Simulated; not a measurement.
Family: M@E16 Frank-Kasper cages with 68 valence electrons. Gas-phase values, no solvent. Each species was relaxed from one start; no search for lower structures was made at this level. Multiplicities of some members were assumed. In the def2 sets, heavy atoms carry core potentials.

Calculation: B3LYP-D3(BJ)/def2-SVPD // PBE-D3(BJ)/def2-SVP. All candidates: neutral, multiplicity 1. B3LYP has the VWN-RPA correlation part, as in Gaussian.

```json
{
 "LUMO": "-3.00 eV",
 "HOMO–LUMO gap": "3.43 eV",
 "HOMO": "-6.42 eV"
}
```

Q: Which member has these values?
(A) Hf@Ge16
(B) Ti@Si16
(C) Hf@Si16
(D) Zr@Si16

A: B, Ti@Si16. The others give Hf@Si16: -3.17 eV, 3.32 eV, -6.49 eV; Zr@Si16: -3.16 eV, 3.36 eV, -6.53 eV; Hf@Ge16: -3.14 eV, 3.00 eV, -6.14 eV
